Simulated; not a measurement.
Abridged output of a molecular run:

```
Functional definition: HF
983 factors; integrals over basis functions are off by at most 1.3e-3 eV
mean field evaluation 1: about -11779.0164 eV, gradient 3.8e1 eV
mean field evaluation 2: about -11779.1029 eV, gradient 3.8e1 eV
mean field evaluation 4: about -11782.8687 eV, gradient 4.8e0 eV
mean field evaluation 8: about -11782.9699 eV, gradient 5.5e-1 eV
mean field evaluation 16: about -11782.9729 eV, gradient 1.8e-6 eV
mean field -11782.97293421 eV, -433.0162685462 hartree, gradient 1.8e-6 eV, S^2 0.000000; 1 other end points of the search recorded, 0 dependent functions left out
9 core orbitals not correlated: weight in the atoms' cores, before any rotation towards them, 1.000 or more for the frozen orbitals, at most 0.000 for the correlated occupied ones
reference -11782.97293421 eV, -433.0162685462 hartree; 13, 13 occupied and 77, 77 virtual orbitals, 983 factors
second order -17.49764802 eV of doubles, -0.00000000 eV of singles
cycle   1  -17.92420509 eV  change   -4.3e-1 eV  update   1.2e-1
cycle   2  -18.44633590 eV  change   -5.2e-1 eV  update   3.7e-2
cycle   3  -18.60597659 eV  change   -1.6e-1 eV  update   2.2e-2
cycle   4  -18.60108717 eV  change    4.9e-3 eV  update   5.9e-3
cycle   5  -18.59912747 eV  change    2.0e-3 eV  update   3.0e-3
cycle   6  -18.59973703 eV  change   -6.1e-4 eV  update   1.0e-3
cycle   7  -18.59928975 eV  change    4.5e-4 eV  update   4.6e-4
cycle   8  -18.59914157 eV  change    1.5e-4 eV  update   1.8e-4
cycle   9  -18.59918443 eV  change   -4.3e-5 eV  update   6.9e-5
cycle  10  -18.59919424 eV  change   -9.8e-6 eV  update   2.7e-5
perturbative correction -0.65634627 eV, -0.0241202806 hartree
Total energy: -11802.22847472 eV, -433.7238966082 hartree
```

Its atoms:

```xyz
10

O     1.057    0.980   -2.109
C     0.705    0.395   -1.129
C    -0.582    0.686   -0.305
C    -0.545   -0.283    0.893
Al    1.127   -1.088    0.221
H    -0.585    1.745   -0.026
H    -1.441    0.525   -0.966
H    -0.462    0.229    1.855
H    -1.418   -0.934    0.956
H     2.142   -2.256    0.609
```

Question: Which basis set was used?
A. cc-pV(T+d)Z
B. def2-QZVPP
C. def2-SVPD
D. def2-SVP

Answer: D. It gives 99 functions.

Question: Write the keys of the input that set method, charge and spin (a neutral closed shell needs none for the last two).

Answer: 
```yaml
correlation: {method: ccsd_t}
```

Wall time of a run on this molecule (10 atoms): CCSD(T)/def2-SVP single point, 9.5 s. It ran on 2 threads of Intel Xeon Platinum 8259CL. The host was shared, so the time is rough. The program was a development build.
